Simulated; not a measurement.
Dispersion coefficients C6 (hartree bohr^6) between ground-configuration atoms and ions, from the Casimir-Polder integral (3/pi) of alpha_A(iw) alpha_B(iw). Calculated with a radial shooting solver on a logarithmic mesh with Libxc functionals: scalar-relativistic Kohn-Sham, exchange-only LDA, spin-unpolarised, spherical densities, finite nucleus; Fermi nuclear charge, rms radius of each element as measured or else 0.836 A^(1/3) + 0.57 fm. Response by self-consistent Sternheimer equations with the Hartree and adiabatic exchange-only LDA kernel, the relativistic mass of each level held fixed and spin-orbit coupling left out. For heavy and open-shell atoms this level of theory can miss by tens of per cent.

C6,Fr,Fr+,Fr2+,Fr3+,Fr4+,Fr5+,Fr6+
Fr,5881,,,,,,
Fr+,769.0,222.0,,,,,
Fr2+,564.3,171.7,133.6,,,,
Fr3+,428.1,135.5,106.0,84.57,,,
Fr4+,330.6,108.0,84.99,68.07,55.02,,
Fr5+,257.5,86.51,68.37,54.99,44.61,36.31,
Fr6+,200.9,69.19,54.93,44.35,36.12,29.51,24.07

Static polarisabilities (bohr^3): Fr ([Rn] 7s1) 348.9, Fr+ ([Rn]) 21.29, Fr2+ ([Hg] 6p5) 15.06, Fr3+ ([Hg] 6p4) 11.12, Fr4+ ([Hg] 6p3) 8.395, Fr5+ ([Hg] 6p2) 6.415, Fr6+ ([Hg] 6p1) 4.920. The combination rule 2 Ca Cb / ((alpha_b/alpha_a) Ca + (alpha_a/alpha_b) Cb) gives 54.82 for Fr2+-Fr6+, against 54.93 from the integral.

Cost: 7 timed runs behind this needed 1.8 to 2.1 s of wall time each (median 1.8 s), on one thread (processor not recorded).
